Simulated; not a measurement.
Results of a calculation; reference values are marked as such.
Polarisability of the berkelium ion Bk+, [Rn] 5f9 7s1, at imaginary frequency. Level of theory: scalar-relativistic Kohn-Sham, LDA (Slater exchange, Perdew-Wang correlation), spin-unpolarised, spherical densities, finite nucleus; Fermi nuclear charge, rms radius 5.82 fm (estimated from 0.836 A^(1/3) + 0.57 fm) (a radial shooting solver on a logarithmic mesh with Libxc functionals). Response by self-consistent Sternheimer equations with the Hartree and adiabatic LDA kernel, the relativistic mass of each level held fixed and spin-orbit coupling left out.

w (hartree),alpha1(iw) (bohr^3)
0.00266,52.00
0.0143,51.70
0.0360,50.11
0.0697,45.67
0.118,37.70
0.186,28.07
0.280,19.70
0.413,13.77
0.605,9.792
0.892,6.921
1.35,4.625
2.12,2.769
3.59,1.397
6.94,0.5292
17.5,0.1177

Static values: alpha1 = 52.01 bohr^3 (7.707 angstrom^3; uncoupled 94.95). C6 = 475.3, triple-dipole C9 = 16270 atomic units. One-pole (London) frequency 4 C6 / (3 alpha1^2) = 0.234 hartree, against 0.350 for minus the highest occupied eigenvalue.

Run time: the calculation behind this took 0.94 s (wall time) on one thread (processor not recorded).
